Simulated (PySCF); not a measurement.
One formula, C3H11NSi2, several structures.

PySCF, CAM-B3LYP/def2-SVPD, density fitting, gas phase; each molecule at its own PBE0-D3(BJ)/def2-SVP geometry, one conformer. Singlet excitations by full TDDFT with frozen cores, triplets by Tamm–Dancoff TDDFT and ionisation energies by ΔSCF, from the lowest of the holes tried. 

Torsions of the conformers computed, which needn't be the lowest (atom-mapped SMILES):
- `[CH2:1]=[CH:2][CH2:3][Si@H:4]([NH2:5])[SiH3:6]`: C1–C2–C3–Si4 -110°, C2–C3–Si4–N5 53°, H–N5–Si4–C3 40°, H–N5–Si4–C3 -171°
- `[SiH3:1][SiH2:2][NH:3][CH:4]1[CH2:5][CH2:6]1`: Si1–Si2–N3–C4 175°, Si2–N3–C4–C5 -138°
- `[CH2:1]=[CH:2][CH2:3][SiH2:4][SiH2:5][NH2:6]`: C1–C2–C3–Si4 106°, C2–C3–Si4–Si5 171°, C3–Si4–Si5–N6 -58°, H–N6–Si5–Si4 -56°, H–N6–Si5–Si4 166°
- `[CH3:1][NH:2][SiH2:3]/[CH:4]=[CH:5]/[SiH3:6]`: C1–N2–Si3–C4 160°, N2–Si3–C4–C5 124°
- `[CH3:1][NH:2][SiH:3]1[CH2:4][SiH2:5][CH2:6]1`: C1–N2–Si3–C4 -165°
- `[CH3:1][NH:2][CH:3]1[SiH2:4][CH2:5][SiH2:6]1`: C1–N2–C3–Si4 -173°

The conformers of `N[Si@H]1CCC[SiH2]1`, `C[C@@H]1C[SiH2]N[SiH2]1` and `C[Si@@H]1CC[SiH2]N1` aren't listed.

Reference: `C=CC[Si@H](N)[SiH3]`, with HOMO energy -8.36 eV, LUMO energy 0.98 eV, lowest singlet excitation 6.13 eV, lowest triplet excitation 4.23 eV, mean polarisability 103.9 au and vertical ionisation energy 9.05 eV.

Changes against it:

| molecule | Δ electronic energy (kcal/mol) | Δ HOMO energy (eV) | Δ LUMO energy (eV) | Δ lowest singlet excitation (eV) | Δ lowest triplet excitation (eV) | Δ mean polarisability (au) | Δ vertical ionisation energy (eV) |
| --- | --- | --- | --- | --- | --- | --- | --- |
| CN[SiH]1C[SiH2]C1 | -13.5 | +0.35 | +0.14 | -0.12 | +1.55 | -8.7 | -0.35 |
| CNC1[SiH2]C[SiH2]1 | +16.2 | +0.65 | -0.18 | -0.72 | +0.99 | -6.5 | -0.62 |
| N[Si@H]1CCC[SiH2]1 | -20.8 | -0.11 | +0.03 | +0.08 | +1.46 | -6.4 | +0.13 |
| C[C@@H]1C[SiH2]N[SiH2]1 | -35.9 | -0.21 | +0.07 | +0.13 | +1.71 | -10.7 | +0.20 |
| C[Si@@H]1CC[SiH2]N1 | -45.8 | -0.08 | +0.16 | +0.22 | +1.81 | -11.3 | +0.04 |

Rows whose labels were lost:

```json
{"row": "P", "Δ electronic energy (kcal/mol)": "+8.9", "Δ HOMO energy (eV)": "+0.22", "Δ LUMO energy (eV)": "-0.79", "Δ lowest singlet excitation (eV)": "-0.71", "Δ lowest triplet excitation (eV)": "-0.18", "Δ mean polarisability (au)": "-0.2", "Δ vertical ionisation energy (eV)": "-0.19"}
{"row": "Q", "Δ electronic energy (kcal/mol)": "+15.9", "Δ HOMO energy (eV)": "+0.08", "Δ LUMO energy (eV)": "+0.10", "Δ lowest singlet excitation (eV)": "-0.08", "Δ lowest triplet excitation (eV)": "+1.51", "Δ mean polarisability (au)": "-3.0", "Δ vertical ionisation energy (eV)": "-0.14"}
{"row": "R", "Δ electronic energy (kcal/mol)": "+1.2", "Δ HOMO energy (eV)": "+0.17", "Δ LUMO energy (eV)": "-0.20", "Δ lowest singlet excitation (eV)": "-0.15", "Δ lowest triplet excitation (eV)": "-0.02", "Δ mean polarisability (au)": "+1.8", "Δ vertical ionisation energy (eV)": "-0.17"}
```

**Question.** Which row belongs to which of `[SiH3][SiH2]NC1CC1`, `C=CC[SiH2][SiH2]N` and `CN[SiH2]/C=C/[SiH3]`?

**Answer.** P = `CN[SiH2]/C=C/[SiH3]`, Q = `[SiH3][SiH2]NC1CC1` and R = `C=CC[SiH2][SiH2]N`. P and Q are told apart most clearly by the lowest triplet excitation (-0.18 against +1.51 eV); P and R are told apart most clearly by the electronic energy (+8.9 against +1.2 kcal/mol); Q and R are told apart most clearly by the lowest triplet excitation (+1.51 against -0.02 eV).

**Question.** Fit a straight line for the change of the electronic energy against that of the lowest triplet excitation over the labelled rows, and test it on P, Q and R.

**Answer.** Over the 5 labelled rows the slope is -72.8 kcal/mol/eV, the intercept +89.6 kcal/mol, r = -0.97 and the standard error 6.5 kcal/mol. P: predicted +102.7, computed +8.9 kcal/mol; Q: predicted -20.4, computed +15.9 kcal/mol; R: predicted +91.0, computed +1.2 kcal/mol. The mean miss is 73 kcal/mol, against 29 kcal/mol for guessing the labelled rows' mean: the line is of no use for them.

Cost: 9 timed runs behind this (TDDFT CAM-B3LYP/def2-SVPD; inputs of 17 atoms) took 1.7 to 4.9 min of wall time each (median 2.3 min), on one thread of Arm Neoverse V1 (where recorded). Some hosts were shared with other jobs.
